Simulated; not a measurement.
Reactions of CH₆OSi, SMILES `C[SiH2]O`.

Program: an electronic-structure code. Geometries: PBE0-D4/def2-TZVP. ΔE: electronic, gas phase. CCSD(T)/CBS adds triple-zeta CCSD(T) − MP2 to the extrapolated MP2 energy (def2 sets, frozen cores). This one scheme is used for every species. Functionals use def2-TZVPP. No spin–orbit coupling; open shells (•) take unrestricted orbitals. Scalar relativity is left out up to krypton. One conformer a species, not always the lowest.

| reaction | r2SCAN-D4 (eV) | ωB97X-V (eV) | CCSD/CBS(def2) (eV) | CCSD(T)/CBS(def2) (eV) |
| --- | --- | --- | --- | --- |
| `C[SiH2]O` + `N[Si](O)(Cl)Cl` → `O[SiH2]N[Si](O)(Cl)Cl` + CH₄ | -0.84 | -0.83 | -0.83 | -0.85 |
| `C[SiH2]O` + `N[Si](O)(F)F` → `C[SiH](O)[Si](O)(F)F` + NH₃ | 0.85 | 0.84 | 0.93 | 0.89 |
| `C[SiH2]O` + `NCF` → `C[SiH2]NCF` + H₂O | 0.51 | 0.49 | 0.47 | 0.45 |
| `C[SiH2]O` + `[NH2][ZnH]` → `O[SiH2][NH][ZnH]` + CH₄ | -0.98 | -0.95 | -0.98 | -0.98 |
| `C[SiH2]O` + `[CH3]`• → `[CH2][SiH2]O`• + CH₄ | -0.19 | -0.20 | -0.19 | -0.18 |
| `C[SiH2]O` + `OB(O)S` → `C[SiH2]SB(O)O` + H₂O | 0.19 | 0.22 | 0.21 | 0.17 |

Largest T1 diagnostic: 0.016, for `[NH2][ZnH]`.

Wall-clock times of runs on species here: PBE0-D4/def2-TZVP vibrational analysis (10 runs), 0.8 s to 2.1 min each. They ran on 2 threads of AMD EPYC 7R13 or Arm Neoverse V2 (where recorded). Some shared hosts; development build.
